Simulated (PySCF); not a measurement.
HFSi, triplet, at a GFN2-xTB geometry (the spin is typed, not shown lowest).

Here is a job for PySCF.
```python
from pyscf import gto, scf, dft

mol = gto.M(
    atom='''
Si   -0.275018   -0.362122    0.390210
H    -0.980901   -1.291621   -0.454986
F     0.536794    0.706814   -0.556439
''',
    basis='6-31g**',
    charge=0,
    spin=2,
    verbose=4,
)

mf = dft.UKS(mol)
mf.xc = 'r2scan'
mf = mf.density_fit(auxbasis='def2-universal-jkfit')
mf.kernel()
```

What is the computed HOMO energy (DF-R2SCAN/6-31G** in PySCF)?

-4.47 eV

What is the computed dipole moment (DF-R2SCAN/6-31G**)?

1.53 D

Predict the Mulliken (on the basis functions themselves) charges in atom order from DF-R2SCAN/6-31G**.

Si1 0.43, H2 -0.04, F3 -0.39

Predict the nuclear repulsion energy from DF-R2SCAN/6-31G**.

47.6318 Eh

What total energy does DF-R2SCAN/6-31G** give?

-389.7774 Eh

Estimate the <S^2> that DF-R2SCAN/6-31G** returns for this input.

2.003

These values belong to the state on which the SCF converged, which isn't shown to be the lowest.
